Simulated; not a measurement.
Exchange energies: the exact (Fock) value of the Kohn-Sham orbitals and density-functional approximations, as 100 (|E| - |E exact|)/|E exact|, negative where the magnitude is too small. Species: Cr [Ar] 3d5 4s1; Ac+ [Rn] 7s2; Ba2+ [Xe]. Method: non-relativistic Kohn-Sham, exchange-only LDA, spin-polarised, spherical densities, point nucleus; computed with a radial shooting solver on a logarithmic mesh with Libxc functionals. Every spin shell is full or empty, so the densities are truly spherical. Functionals are evaluated on that one density, not self-consistently.

| functional | Cr | Ac+ | Ba2+ |
|---|---|---|---|
| exact (hartree) | -47.5033 | -408.014 | -188.708 |
| LDA | -6.39 | -3.66 | -4.65 |
| PBE | -0.14 | -0.37 | -0.43 |
| PBEsol | -2.67 | -1.76 | -2.19 |
| PW86 | +0.64 | -0.46 | -0.25 |
| AM05 | -5.71 | -3.49 | -4.35 |
| SOGGA | -2.70 | -1.76 | -2.20 |
| B86b | +0.42 | -0.04 | -0.02 |
| G96 | +0.55 | +0.44 | +0.36 |
| EV93 | +0.84 | -0.58 | -0.39 |
| APBE | +0.86 | +0.19 | +0.28 |
| TPSS | +0.41 | -0.49 | -0.33 |
| revTPSS | -0.33 | -0.93 | -0.94 |
| MS2 | +0.12 | -0.70 | -0.62 |
| Tao-Mo | -0.09 | -0.87 | -0.83 |
| TASK | -2.60 | -1.79 | -2.19 |

Timing: 3 timed runs behind this took 0.23 to 0.44 s of wall time each, on one thread (processor not recorded).
